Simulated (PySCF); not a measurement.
Several orderings of computed values.

Species are written as SMILES; each is one conformer at its optimised geometry, gas phase, non-relativistic unless stated. Electronic properties by PySCF.

Dipoles, sizes and rotational constants follow the conformer. The torsions of the flexible species, by atom-mapped SMILES:
- `[F:1][C@H:2]1[CH2:3][P@H+:4]([CH:5]2[CH2:6][CH2:7]2)[CH2:8]1`: C3–P4–C5–C6 98°
- `[CH3:1][CH2:2][c:3]1[cH:4][cH:5][cH:6][cH:7][c:8]1[NH2:9]`: C1–C2–C3–C4 -94°, H–N9–C8–C7 18°, H–N9–C8–C7 156°
- `[CH3:1]/[C:2](=[P:3]\[N:4]([SiH3:5])[SiH3:6])[N:7]([CH3:8])[CH3:9]`: C2–P3–N4–Si5 -98°, C1–C2–N7–C8 -175°
- `[CH3:1][CH2:2][CH2:3][P:4]([CH3:5])[CH2:6][SiH3:7]`: C1–C2–C3–P4 174°, C2–C3–P4–C5 76°, C3–P4–C6–Si7 -176°
- `[CH2:1]=[CH:2][C:3](=[CH2:4])[C:5](=[CH2:6])[C@H:7]([CH3:8])[CH2:9][F:10]`: C1–C2–C3–C4 -167°, C2–C3–C5–C6 -86°, C3–C5–C7–C8 64°, C5–C7–C9–F10 -173°
- `[CH3:1][C:2](=[O:3])[C@@H:4]1[CH2:5][C@@:6]1([SiH3:7])[CH:8]1[CH2:9][CH2:10]1`: C1–C2–C4–C5 -128°, C5–C6–C8–C9 123°

The conformers of `C=C(F)[C@@H]1C[C@H]2CC[C@@H]1C2`, `C1CC(N2CCC[SiH2]2)C1`, `CC(=S)C[C@H]1OCC(=O)[SiH2]1` and `C=N[C@@]12C=C[C@@H](CC1)C2` aren't listed.

Question: Rank by HOMO energy, highest first (PBE0/pcSseg-1 at GFN2-xTB geometries).
A. `F[C@H]1C[P@H+](C2CC2)C1`
B. `C/C(=P\N([SiH3])[SiH3])N(C)C`
C. `C1CC(N2CCC[SiH2]2)C1`
D. `CCc1ccccc1N`
E. `Fc1cccc(F)c1F`
F. `C=C(F)[C@@H]1C[C@H]2CC[C@@H]1C2`

Answer: B (-5.46 eV), D (-5.81 eV), C (-6.03 eV), F (-7.20 eV), E (-7.73 eV), A (-13.37 eV).

Question: Give the two extremes of that set in hartree.

Answer: `F[C@H]1C[P@H+](C2CC2)C1`: -0.491 Eh; `C/C(=P\N([SiH3])[SiH3])N(C)C`: -0.201 Eh.

Question: Rank by smallest rotational constant, lowest first (GFN2-xTB).
A. `C=CC(=C)C(=C)[C@H](C)CF`
B. `CC(=O)[C@@H]1C[C@@]1([SiH3])C1CC1`
C. `c1ccc(c(F)c1F)F`
D. `C(=P/N([SiH3])[SiH3])(/C)N(C)C`
E. `CP(C[SiH3])CCC`

Answer: D (0.529 GHz), E (0.631 GHz), B (0.719 GHz), A (0.851 GHz), C (0.998 GHz).

Question: Rank by HOMO–LUMO gap, lowest first (PBE0/pcSseg-1 at GFN2-xTB geometries).
A. `C=CC(=C)C(=C)[C@H](C)CF`
B. `c1(cccc(F)c1F)F`
C. `CC(=S)C[C@H]1OCC(=O)[SiH2]1`
D. `C=N[C@@]12C=C[C@@H](CC1)C2`

Answer: C (4.33 eV), A (5.98 eV), D (6.68 eV), B (7.03 eV).

Question: Rank by dipole moment, highest first (PBE0/pcSseg-1 at GFN2-xTB geometries).
A. `CCCP(C)C[SiH3]`
B. `Fc1cccc(F)c1F`
C. `C/C(=P\N([SiH3])[SiH3])N(C)C`
D. `C=CC(=C)C(=C)[C@H](C)CF`

Answer: C (3.73 D), B (2.91 D), D (1.68 D), A (1.45 D).

Time and hardware: 11 timed runs behind this (PBE0/pcSseg-1 NMR shielding; inputs of 12 to 24 atoms) needed 18 s to 3.8 min of wall time each (median 65 s), on one thread of various AMD EPYC, Arm Neoverse and Intel Xeon processors (where recorded). Some hosts were shared, so the times are rough.
